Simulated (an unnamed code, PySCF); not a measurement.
C₄H₈, charge -1, doublet, at a GFN2-xTB geometry (a state made from the parent by changing its charge; the spin is typed, not shown lowest) (a gas-phase anion, which may not be bound at this level), with bond 10-3 at 1.4 times its length. Base run: CASSCF(3,5)/STO-3G (PySCF).

The PySCF input:
```python
from pyscf import gto, scf, mcscf
import numpy

mol = gto.Mole()
mol.atom = '''
    C    -1.11381591   -0.88570048    0.11179448
    C     0.00931388    0.10831617    0.25943995
    C     1.33854032   -0.47307750   -0.14851503
    C    -0.26563539    1.47256463   -0.16833273
    H    -0.93670200   -1.77973247    0.73039709
    H    -1.26744986   -1.26228191   -0.92873744
    H    -2.06300643   -0.44596678    0.42856738
    H     1.59063609   -1.35449336    0.46212850
    H     2.13780538    0.26084386   -0.01733491
    H     1.41042654   -0.95200654   -1.63572103
    H     0.55550635    2.18121681    0.01065434
    H    -1.21709452    1.88296657    0.19881006
'''
mol.basis = 'sto-3g'
mol.charge = -1
mol.spin = 1
mol.verbose = 4
mol.build()

mf = scf.ROHF(mol)
mf.kernel()
mc = mcscf.CASSCF(mf, 5, 3)
mc.fix_spin_(ss=0.75)
mc.kernel()
occ = numpy.linalg.eigvalsh(mc.fcisolver.make_rdm1(mc.ci, mc.ncas, mc.nelecas))[::-1]
ss = mc.fcisolver.spin_square(mc.ci, mc.ncas, mc.nelecas)[0]
print('natural occupations', occ.round(4), ' <S^2>', round(ss, 4))
```

Programs used: unnamed code, PySCF; a row that names a program was run with it.

Each row names what was changed in the base input (with any setting that the change needs).

```json
[
 {"change": "base", "ΔE vs base (mEh)": "0.000", "natural occupations": "1.91 1.00 0.08 0.00 0.00", "<S^2> of the state": "0.75"},
 {"change": "code = unnamed; correction = SC-NEVPT2, all electrons", "ΔE vs base (mEh)": "-186.3", "natural occupations": "-", "<S^2> of the state": "-"},
 {"change": "correction = SC-NEVPT2", "ΔE vs base (mEh)": "-186.3", "natural occupations": "1.91 1.00 0.08 0.00 0.00", "<S^2> of the state": "0.75"},
 {"change": "code = unnamed", "ΔE vs base (mEh)": "0.021", "natural occupations": "-", "<S^2> of the state": "-"},
 {"change": "orbitals = fixed (CASCI); correction = SC-NEVPT2", "ΔE vs base (mEh)": "…", "natural occupations": "…", "<S^2> of the state": "0.75"},
 {"change": "active space = 5 electrons, 4 orbitals", "ΔE vs base (mEh)": "…", "natural occupations": "…", "<S^2> of the state": "0.75"},
 {"change": "conv_tol = 1e-5", "ΔE vs base (mEh)": "0.000", "natural occupations": "1.91 1.00 0.08 0.00 0.00", "<S^2> of the state": "0.75"},
 {"change": "state_average = 2 states", "ΔE vs base (mEh)": "…", "natural occupations": "-", "<S^2> of the state": "-"},
 {"change": "fix_spin_ = off", "ΔE vs base (mEh)": "0.000", "natural occupations": "1.91 1.00 0.08 0.00 0.00", "<S^2> of the state": "0.75"},
 {"change": "solver = newton", "ΔE vs base (mEh)": "0.000", "natural occupations": "1.91 1.00 0.08 0.00 0.00", "<S^2> of the state": "0.75"},
 {"change": "active space = 5 electrons, 6 orbitals", "ΔE vs base (mEh)": "-13.031", "natural occupations": "1.99 1.91 1.00 0.08 0.01 0.00", "<S^2> of the state": "0.75"}
]
```

Question: Some entries are withheld; supply them.

Answer: 
- orbitals = fixed (CASCI); correction = SC-NEVPT2, ΔE vs base (mEh): -177.2
- orbitals = fixed (CASCI); correction = SC-NEVPT2, natural occupations: 1.99 1.00 0.01 0.00 0.00
- active space = 5 electrons, 4 orbitals, ΔE vs base (mEh): -2.816
- active space = 5 electrons, 4 orbitals, natural occupations: 1.99 1.92 1.00 0.09
- state_average = 2 states, ΔE vs base (mEh): 15.576

Active orbitals are taken around the Fermi level unless the row says otherwise; CASSCF can end in different local minima, and two programs can end on different orbitals. State-averaged rows give the lowest state.

Open shells are given as the SCF converged; they aren't shown to be the lowest states, and a large step between rows can be another state.

The unnamed code warned in this series: the state or the total is in doubt.

A gas-phase anion may not be bound at this level; its values then depend on the basis.
